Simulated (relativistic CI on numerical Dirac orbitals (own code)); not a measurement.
**Ds63+: q coefficients and field-shift factors**

Method of calculation: Dirac-Coulomb-Breit CI, orbitals from a KLI potential per configuration, derivatives by finite differences, unscaled Slater integrals, QED left out (own radial code, finite nucleus).

Configurations in the expansion (outside the closed core [Ar] 3d10): 4s2 4p6 4d10 4f, 4s2 4p6 4d9 4f2, 4s2 4p5 4d10 4f2, 4s2 4p6 4d10 5s, 4s2 4p6 4d10 5p, 4s 4p6 4d10 4f2, 4s2 4p6 4d9 4f 5s, 4s2 4p6 4d10 5d. Levels of other configurations are missing.

With x = (α/α₀)² − 1 an excitation energy changes as ω = ω₀ + qx; K = 2q/ω₀ is the relative enhancement. Terms are leading LS components, so labels can repeat. The field-shift factor is F = δν/δ⟨r²⟩ for the transition from the lowest level.

Lowest level 4s2 4p6 4d10 4f 2F°_5/2.

```csv
Level,ω₀ (cm⁻¹),q (cm⁻¹),K,F (GHz/fm²)
4s2 4p6 4d10 4f 2F°_7/2,340526,316500,1.86,102
4s2 4p6 4d9 4f2 4F_5/2,3020842,30770,0.0204,452
4s2 4p6 4d9 4f2 4F_3/2,3025892,41530,0.0274,453
4s2 4p6 4d9 4f2 4G_7/2,3058262,33180,0.0217,455
4s2 4p6 4d9 4f2 2K_13/2,3073059,18390,0.012,454
4s2 4p6 4d9 4f2 4H_9/2,3095731,25030,0.0162,454
4s2 4p6 4d9 4f2 2D_5/2,3112807,35330,0.0227,460
4s2 4p6 4d9 4f2 4I_11/2,3113435,21790,0.014,456
4s2 4p6 4d9 4f2 4G_7/2,3152259,29240,0.0185,460
4s2 4p6 4d9 4f2 4D_3/2,3152443,40500,0.0257,462
4s2 4p6 4d9 4f2 4P_1/2,3179421,41720,0.0262,458
4s2 4p6 4d9 4f2 2H_9/2,3185405,27440,0.0172,462
4s2 4p6 4d9 4f2 2D_5/2,3306232,48670,0.0294,472
```

At this charge energies of transitions that change n are usually good to better than 1 %, and those within a shell (Δn = 0) to a few per cent.
